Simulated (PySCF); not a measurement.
GeH₃F, SMILES [GeH3][F]. Heavy atoms are numbered as in [GeH3:1][F:2]. Hydrogens are named by the atom that carries them.

The structure is a stationary point at PBE0-D3(BJ)/def2-TZVP.

Level of theory: PBE0/def2-TZVPD (PySCF).

ESP charges are fitted to the potential on shells at 1.4 to 2.0 van der Waals radii. Atomic charges (e), one atom of each kind:

| atom | meta-Löwdin | IAO | ESP fit |
|---|---|---|---|
| Ge1 (GeH3) | 0.72 | 0.84 | 0.42 |
| F2 | -0.53 | -0.54 | -0.30 |
| H on Ge1 | -0.07 | -0.10 | -0.04 |
